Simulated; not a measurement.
Valence configurations of neutral copernicium (all share [Rn]). All-electron calculation, scalar-relativistic Kohn-Sham, BLYP, spin-polarised, spherical densities, point nucleus; open shells are filled with parallel spins first (spin-orbit coupling, left out, can overturn this in heavy ions). Program: a radial shooting solver on a logarithmic mesh with Libxc functionals. Energies are relative to 5f14 6d10 7s2; eigenvalues in eV for spin up.

5f14 6d10 7s2: E (eV) 0.000; moment (Bohr magnetons) 0; e(5f) -72.145; e(6d) -7.870; e(7s) -9.350
5f12 6d10 7s2 7p2: E (eV) 161.23; moment (Bohr magnetons) 4; e(5f) -95.175; e(6d) -17.104; e(7p) -3.429; e(7s) -14.996
5f13.5 6d10 7s2 7p0.5: E (eV) 36.807; moment (Bohr magnetons) 1; e(5f) -77.924; e(6d) -10.261; e(7p) -1.657; e(7s) -10.916
5f14 6d10 7s1 7p1: E (eV) 8.599; moment (Bohr magnetons) 2; e(5f) -74.784; e(6d) -10.497; e(7p) -2.229; e(7s) -11.707
5f14 6d10 7p2: E (eV) 18.390; moment (Bohr magnetons) 2; e(5f) -77.075; e(6d) -12.445; e(7p) -3.127
5f13 6d10 7s2 7p1: E (eV) 75.933; moment (Bohr magnetons) 2; e(5f) -83.659; e(6d) -12.564; e(7p) -2.289; e(7s) -12.343
5f14 6d9 7s1 7p2: E (eV) 17.244; moment (Bohr magnetons) 4; e(5f) -78.888; e(6d) -13.829; e(7p) -3.310; e(7s) -14.067
5f14 6d9.5 7s2 7p0.5: E (eV) 3.720; moment (Bohr magnetons) 1; e(5f) -74.497; e(6d) -9.879; e(7p) -1.676; e(7s) -10.883
5f14 6d9.5 7s1 7p1.5: E (eV) 12.722; moment (Bohr magnetons) 3; e(5f) -76.847; e(6d) -12.187; e(7p) -2.787; e(7s) -12.920
5f13.5 6d9 7s1.5 7p2: E (eV) 51.185; moment (Bohr magnetons) 4; e(5f) -83.434; e(6d) -14.960; e(7p) -3.367; e(7s) -14.444

A standard periodic table (an extrapolation for this element) lists [Rn] 5f14 6d10 7s2 as the ground configuration; this level of theory agrees among the configurations tried. The energies are those of spherical high-spin densities, not of single terms.

Time and hardware: 10 timed runs behind this took 0.55 to 0.57 s of wall time each (median 0.56 s), on one thread (processor not recorded).
